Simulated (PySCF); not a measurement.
PySCF was given this input:
```python
from pyscf import gto, scf, dft

mol = gto.Mole()
mol.atom = '''
    B    -1.119106    0.433665    0.050675
    Cl    0.448816   -0.110257   -0.014884
    H    -2.034339   -0.293955   -0.000345
'''
mol.basis = 'sto-3g'
mol.charge = 0
mol.spin = 1
mol.verbose = 3
mol.build()

mf = dft.UKS(mol)
mf.xc = 'wb97x'
mf.kernel()
```

Problem. What is the nuclear repulsion energy at this geometry?

Solution. 32.9557 Eh

Problem. What <S^2> does WB97X/STO-3G give?

Solution. 0.752

The nuclear repulsion energy depends only on the nuclear charges and positions, not on the functional or basis. The <S^2> belongs to the state on which the SCF converged, which isn't shown to be the lowest.
